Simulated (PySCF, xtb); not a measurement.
B(F)3(OMe2) (C2H6BF3O), SMILES COC.FB(F)F (of its parts, which are bonded in the computed structure), neutral, multiplicity 1.

Harmonic wavenumbers (cm⁻¹) from GFN2-xTB run with xtb at its own minimum, in rising order: 57, 154, 189, 206, 232, 252, 292, 354, 432, 442, 444, 529, 806, 931, 1054, 1100, 1122, 1155, 1179, 1212, 1215, 1396, 1405, 1446, 1454, 1456, 1463, 2974, 2974, 2989, 2990, 3047, 3047.

What does PBE-D3(BJ)/def2-SVP (PySCF) give at its own minimum? (The exact figures need the calculation; the answer reports its results.)

56, 138, 194, 217, 228, 249, 313, 352, 442, 479, 483, 599, 807, 920, 1061, 1113, 1143, 1161, 1224, 1274, 1298, 1385, 1400, 1401, 1419, 1427, 1435, 2968, 2973, 3065, 3070, 3133, 3133. Paired by order, the mean absolute difference is 29 cm⁻¹ and the zero-point energies are 57.2 and 58.0 kcal/mol.
